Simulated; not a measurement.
Results of a calculation; reference values are marked as such.
Question: Ionisation ladder of polonium, from Po I to Po XXII. Each ion is in the ground configuration listed by NIST, and IE = E(next ion) - E(this ion). Code: a radial shooting solver on a logarithmic mesh with Libxc functionals. Model: Dirac Kohn-Sham, BLYP, spin-unpolarised, spherical densities, finite nucleus; open shells fill j = l - 1/2 first; Fermi nuclear charge, rms radius 5.5628 fm.

species            configuration  IE, Delta-SCF (eV)  -e(HOMO) (eV)   HOMO  <r> HOMO (bohr)
Po I                    [Hg] 6p4                   ?          4.624  6p3/2             3.00
Po II                   [Hg] 6p3              15.668         11.735  6p3/2             2.76
Po III                  [Hg] 6p2              27.556         22.846  6p1/2             2.33
Po IV                   [Hg] 6p1              37.375         32.370  6p1/2             2.22
Po V                        [Hg]              59.699         53.825  6s1/2             1.89
Po VI         [Xe] 4f14 5d10 6s1              71.727         65.642  6s1/2             1.84
Po VII            [Xe] 4f14 5d10                   ?         99.423  5d5/2             1.15
Po VIII            [Xe] 4f14 5d9                   ?         117.92  5d5/2             1.12
Po IX              [Xe] 4f14 5d8              146.93         137.08  5d5/2             1.10
Po X               [Xe] 4f14 5d7              167.01         156.87  5d5/2             1.08
Po XI              [Xe] 4f14 5d6              187.65         177.24  5d5/2             1.06
Po XII             [Xe] 4f14 5d5              208.83         198.15  5d5/2             1.04
Po XIII            [Xe] 4f14 5d4              235.54         224.41  5d3/2             1.00
Po XIV             [Xe] 4f14 5d3              258.13         246.75  5d3/2            0.987
Po XV              [Xe] 4f14 5d2              281.19         269.58  5d3/2            0.972
Po XVI             [Xe] 4f14 5d1              304.70         292.87  5d3/2            0.958
Po XVII                [Xe] 4f14              404.26         391.19  5p3/2            0.863
Po XVIII  [Kr] 4d10 4f14 5s2 5p5                   ?         417.38  5p3/2            0.855
Po XIX    [Kr] 4d10 4f14 5s2 5p4              457.27         443.89  5p3/2            0.846
Po XX     [Kr] 4d10 4f14 5s2 5p3              484.22         470.70  5p3/2            0.838
Po XXI    [Kr] 4d10 4f14 5s2 5p2              549.11         534.50  5p1/2            0.775
Po XXII   [Kr] 4d10 4f14 5s2 5p1              578.53         563.77  5p1/2            0.768

Estimate the withheld Delta-SCF values.

Answer: Po I: 8.093 eV (NIST 8.418); Po VII: 108.61 eV (NIST 108); Po VIII: 127.45 eV (NIST 125); Po XVIII: 430.61 eV (NIST 444).

Beside tabulated values, note that spin-unpolarised runs miss the spin-polarisation part of the exchange energy of open shells.

Cost: 23 timed runs behind this needed 0.11 to 0.16 s of wall time each (median 0.12 s), on one thread (processor not recorded).
